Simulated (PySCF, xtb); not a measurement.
B(Cl)(Br)(Et) (C₂H₅BBrCl), SMILES C(C)B(Cl)Br.

GFN2-xTB (xtb 6.7.1) at its own geometry gives an orbital gap of 4.12 eV and a dipole moment of 3.97 D.

The structure is a stationary point at B3LYP-D3(BJ)/def2-SVP. The values are those of a single conformer.

**Question.** What does PBE/def2-TZVP (PySCF) give? (An estimate is asked for; the answer gives what the named calculation found.)

**Answer.** gap 4.73 eV (levels -7.04 and -2.31 eV), dipole 1.46 D.
